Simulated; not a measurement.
Fr I, configuration [Rn] 7p1 (not the ground configuration).

Calculated with a radial shooting solver on a logarithmic mesh with Libxc functionals: scalar-relativistic Kohn-Sham, MS2 meta-GGA, spin-unpolarised, spherical densities, finite nucleus; meta-GGA in the generalised Kohn-Sham scheme; Fermi nuclear charge, rms radius 5.6951 fm.

Energy parts (hartree):
part                       energy
total                 -24247.8380
kinetic                27894.4981
electron-nucleus      -60885.0928
Hartree                 9168.9650
exchange-correlation    -426.2082

Orbitals (lengths in bohr, moments of r in powers of bohr; <r^-3> diverges for s and p1/2):
orbital  occ.  eigenvalue (hartree)  <r^-3>      <r>
1s          2             -3725.434       -  0.01480
2s          2             -682.0399       -  0.06219
2p          6             -576.5045   37580  0.05719
3s          2             -168.4871       -   0.1604
3p          6             -138.6680    8917   0.1635
3d         10             -110.5355    1038   0.1484
4s          2             -40.94199       -   0.3500
4p          6             -31.16153    2266   0.3747
4d         10             -20.53983   237.5   0.3912
4f         14              -9.04413   51.05   0.3972
5s          2              -8.23045       -   0.7513
5p          6              -5.36378   477.6   0.8476
5d         10              -2.18360   38.10    1.033
6s          2              -1.10861       -    1.781
6p          6              -0.51427   59.77    2.233
7p          1              -0.04564   2.280    8.196

The highest occupied level is 7p at -1.242 eV. The electron density at the nucleus is 4.456e+06 e/bohr^3 (large components only). The density falls to 0.001 e/bohr^3 at r = 4.31 bohr. Summed over all electrons, <r^2> = 140.6 bohr^2, which gives a Langevin (diamagnetic) susceptibility term of -111 x 10^-6 cm^3/mol.

Run time: the run behind this took 0.13 s of wall time on one thread (processor not recorded).
